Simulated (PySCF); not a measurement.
Lowest triplet excitation (TDA) (eV) of eight silicon and germanium compounds: TDA-PBE beside TDA-PBE0, computed with PySCF for isolated molecules in the bases named; differences from unrounded values. The eight are the first of their class met in an unordered collection, after screening for sound electronic states; none was chosen by its value. Each molecule has one DFT geometry for both levels.

| molecule | basis | TDA-PBE0 | TDA-PBE | difference |
|---|---|---|---|---|
| CH₇ClGeSi, SMILES Cl[SiH2][CH2][GeH3] | def2-SVPD | 6.88 | ? | ? |
| CH₄Cl₂OSi, SMILES CO[SiH](Cl)Cl | def2-SVPD | 7.42 | 6.49 | -0.93 |
| CH5F2NSi, SMILES N[SiH2]C(F)F | def2-SVPD | 5.92 | ? | ? |
| CH5FO2Si2, SMILES F[Si@H]1OC[SiH2]O1 | def2-SVPD | 6.34 | ? | ? |
| Si(Me)(SH)3 (CH₆S₃Si), SMILES C[Si](S)(S)S | def2-SVPD | 5.37 | 4.94 | -0.43 |
| C₃H₈Si₂, SMILES C#C[Si@@H](C)[SiH3] | def2-SVPD | 4.76 | 4.76 | 0.00 |
| C2H5NO2Si, SMILES [SiH3]O/C=N/C=O | def2-SVPD | 3.70 | 3.23 | -0.47 |
| B(F)(OMe)(OSiH3) (CH₆BFO₂Si), SMILES [SiH3]OB(OC)F | def2-SVPD | 7.24 | 6.47 | -0.77 |

**Question.** Some entries are withheld; supply them. (Estimate from the structure and the level; the computed values follow.)

**Answer.** 
- CH5F2NSi, SMILES N[SiH2]C(F)F, TDA-PBE: 5.31
- CH5F2NSi, SMILES N[SiH2]C(F)F, difference: -0.61
- CH₇ClGeSi, SMILES Cl[SiH2][CH2][GeH3], TDA-PBE: 6.32
- CH₇ClGeSi, SMILES Cl[SiH2][CH2][GeH3], difference: -0.56
- CH5FO2Si2, SMILES F[Si@H]1OC[SiH2]O1, TDA-PBE: 5.68
- CH5FO2Si2, SMILES F[Si@H]1OC[SiH2]O1, difference: -0.66

TDA-PBE lies below TDA-PBE0 in 7 and above it in 0 of the eight; the mean signed difference is -0.55 and the largest -0.93 eV.
